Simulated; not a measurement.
The numbers below are computed, except where a source is named.
Cf XVII, configuration [Hg] 5f2 (the NIST ground configuration).

Code: a radial shooting solver on a logarithmic mesh with Libxc functionals. Model: scalar-relativistic Kohn-Sham, PBE, spin-unpolarised, spherical densities, point nucleus.

Energy parts (eV):
part                       energy
total                  -894481.96
kinetic                1087013.68
electron-nucleus      -2270492.91
Hartree                 303087.17
exchange-correlation    -14089.89

Orbitals (lengths in bohr, moments of r in powers of bohr; r(90%) holds 90 % of the orbital's charge):
orbital  occ.  eigenvalue (eV)  r(90%)
1s          2        -136154.0  0.0231
2s          2        -26349.17  0.0814
2p          6        -21383.98  0.0809
3s          2        -7021.443   0.197
3p          6        -5664.890   0.210
3d         10        -4611.071   0.198
4s          2        -2083.884   0.412
4p          6        -1641.878   0.452
4d         10        -1240.323   0.478
4f         14        -829.8809   0.483
5s          2        -708.9065   0.818
5p          6        -565.0623   0.922
5d         10        -423.7084    1.05
6s          2        -319.1090    1.53
5f          2        -285.8060    1.27

The highest occupied level is 5f at -285.81 eV. Summed over all electrons, <r^2> = 18.16 bohr^2, which gives a Langevin (diamagnetic) susceptibility term of -14.4 x 10^-6 cm^3/mol. The density falls to 0.001 e/bohr^3 at r = 2.13 bohr.

The calculation behind this needed 0.18 s (wall time) on one thread (processor not recorded).
